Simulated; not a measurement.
Cu(pzH)(CF3) (C₄H₄CuF₃N₂), relaxed as a singlet with RKS PBE-D4/def2-SVP, starting from the GFN2-xTB geometry. Force threshold 0.02 eV/Å.

The relaxation made no stability test and no search for a lower SCF solution. No other spin state of charge 0 was run. Another isomer (singlet) lies 0.08 eV lower at PBE0-D4/def2-TZVP; other spin states weren't run for this one.

Start:

| atom | x (Å) | y (Å) | z (Å) |
| --- | --- | --- | --- |
| C1 | 0.451 | 1.227 | 1.110 |
| C2 | -0.129 | 1.336 | 2.375 |
| C3 | -1.040 | 0.306 | 2.442 |
| C4 | 0.746 | -1.106 | -3.167 |
| Cu5 | 0.349 | -0.417 | -1.322 |
| F6 | 1.758 | -0.456 | -3.853 |
| F7 | -0.304 | -1.057 | -4.071 |
| F8 | 1.138 | -2.433 | -3.246 |
| N9 | -0.074 | 0.198 | 0.456 |
| N10 | -0.977 | -0.353 | 1.274 |
| H11 | 1.209 | 1.839 | 0.663 |
| H12 | 0.090 | 2.064 | 3.126 |
| H13 | -1.707 | 0.011 | 3.226 |
| H14 | -1.511 | -1.160 | 0.987 |

| step | energy (eV) | largest force component (eV/Å) | SCF passes |
| --- | --- | --- | --- |
| 1 | -59944.1902 | 1.602 | 23 |
| 2 | -59944.3407 | 0.630 | 22 |
| 3 | -59944.3577 | 0.123 | 23 |
| 4 | -59944.3585 | 0.054 | 24 |
| 5 | -59944.3588 | 0.038 | 23 |
| 6 | -59944.3590 | 0.022 | 24 |
| 7 | -59944.3591 | 0.013 | 23 |

Force components are those of the run's own axes.

End:

```xyz
14

C     0.474    1.241    1.091
C    -0.123    1.338    2.367
C    -1.040    0.289    2.416
C     0.723   -1.106   -3.124
Cu    0.351   -0.434   -1.353
F     1.737   -0.431   -3.769
F    -0.351   -1.036   -3.986
F     1.108   -2.429   -3.150
N    -0.043    0.203    0.404
N    -0.956   -0.358    1.225
H     1.248    1.865    0.631
H     0.084    2.073    3.150
H    -1.734   -0.040    3.197
H    -1.478   -1.175    0.903
```

By distances, no bond broke or formed. The bond that changes most is C4–Cu5, from 2.01 to 1.93 Å (atoms count from 1).

No frequencies were taken in this run, so the end may be a saddle point.

It took 13 s on 4 threads of Arm Neoverse V2 on a shared host.
